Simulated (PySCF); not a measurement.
Members of one series of related molecules.

All values: B3LYP/def2-SVPD (PySCF) at GFN2-xTB geometries, gas phase, one conformer each. Core orbitals are frozen in the response; Δα² is half the sum of the squared differences of the principal polarisabilities.

Task: Rank by HOMO–LUMO gap, highest first.
A. `N#CC[C@@H]([SiH3])[SiH2]Cl`
B. `C[C@H]([SiH3])CC#N`
C. `N#CC[C@H]([SiH3])CF`
D. `N#C[SiH2][C@@H]([SiH3])CCl`

Result: C (8.57 eV), B (8.33 eV), A (7.95 eV), D (7.78 eV).

Task: Rank by polarisability anisotropy Δα, lowest first.
A. `[N:1]#[C:2][SiH2:3][C@@H:4]([SiH3:5])[CH2:6][Cl:7]` with C2–Si3–C4–Si5 42°, Si3–C4–C6–Cl7 49°
B. `[N:1]#[C:2][CH2:3][C@@H:4]([SiH3:5])[CH2:6][Cl:7]` with C2–C3–C4–Si5 -61°, C3–C4–C6–Cl7 63°
C. `[CH3:1][C@H:2]([SiH3:3])[CH2:4][C:5]#[N:6]` with C1–C2–C4–C5 -64°

Result: B (3.05 Å³), C (4.36 Å³), A (5.52 Å³).

All values together:

```json
{"SMILES": "N#CC[C@@H]([SiH3])CCl", "change": "parent", "formula": "C4H8ClNSi", "μ (D)": "3.66", "HOMO (eV)": "-8.45", "LUMO (eV)": "-0.45", "α (Å³)": "13.57", "Δα (Å³)": "3.05", "electrons": "70", "α per electron (Å³)": "0.194"}
{"SMILES": "C[C@H]([SiH3])CC#N", "change": "terminal Cl group replaced by H", "formula": "C4H9NSi", "μ (D)": "3.69", "HOMO (eV)": "-8.60", "LUMO (eV)": "-0.28", "α (Å³)": "11.71", "Δα (Å³)": "4.36", "electrons": "54", "α per electron (Å³)": "0.217"}
{"SMILES": "N#C[SiH2][C@@H]([SiH3])CCl", "change": "C replaced by Si", "formula": "C3H8ClNSi2", "μ (D)": "3.45", "HOMO (eV)": "-8.62", "LUMO (eV)": "-0.84", "α (Å³)": "15.67", "Δα (Å³)": "5.52", "electrons": "78", "α per electron (Å³)": "0.201"}
{"SMILES": "N#CC[C@H]([SiH3])CF", "change": "Cl replaced by F", "formula": "C4H8FNSi", "μ (D)": "3.41", "HOMO (eV)": "-8.87", "LUMO (eV)": "-0.30", "α (Å³)": "11.70", "Δα (Å³)": "4.20", "electrons": "62", "α per electron (Å³)": "0.189"}
{"SMILES": "N#CC[C@@H]([SiH3])[SiH2]Cl", "change": "C replaced by Si", "formula": "C3H8ClNSi2", "μ (D)": "3.70", "HOMO (eV)": "-8.50", "LUMO (eV)": "-0.55", "α (Å³)": "15.24", "Δα (Å³)": "2.84", "electrons": "78", "α per electron (Å³)": "0.195"}
```

Conformers: `[N:1]#[C:2][CH2:3][C@@H:4]([SiH3:5])[CH2:6][Cl:7]` with C2–C3–C4–Si5 -61°, C3–C4–C6–Cl7 63°; `[CH3:1][C@H:2]([SiH3:3])[CH2:4][C:5]#[N:6]` with C1–C2–C4–C5 -64°; `[N:1]#[C:2][SiH2:3][C@@H:4]([SiH3:5])[CH2:6][Cl:7]` with C2–Si3–C4–Si5 42°, Si3–C4–C6–Cl7 49°; `[N:1]#[C:2][CH2:3][C@H:4]([SiH3:5])[CH2:6][F:7]` with C2–C3–C4–Si5 -171°, C3–C4–C6–F7 70°; `[N:1]#[C:2][CH2:3][C@@H:4]([SiH3:5])[SiH2:6][Cl:7]` with C2–C3–C4–Si5 -64°, C3–C4–Si6–Cl7 55°.

Task: Give the shifts from the parent, `N#CC[C@@H]([SiH3])CCl`.

Result: 
| SMILES | change in μ (D) | change in HOMO (eV) | change in LUMO (eV) | change in mean α (Å³) |
| --- | --- | --- | --- | --- |
| C[C@H]([SiH3])CC#N | +0.03 | -0.15 | +0.17 | -1.86 |
| N#C[SiH2][C@@H]([SiH3])CCl | -0.21 | -0.17 | -0.39 | +2.10 |
| N#CC[C@H]([SiH3])CF | -0.25 | -0.42 | +0.15 | -1.87 |
| N#CC[C@@H]([SiH3])[SiH2]Cl | +0.04 | -0.05 | -0.10 | +1.67 |

Time and hardware: 5 timed runs behind this (TDDFT B3LYP/def2-SVPD; inputs of 15 atoms) needed 56 to 81 s of wall time each (median 77 s), on one thread of Arm Neoverse N1. The hosts were shared, so the times are rough.
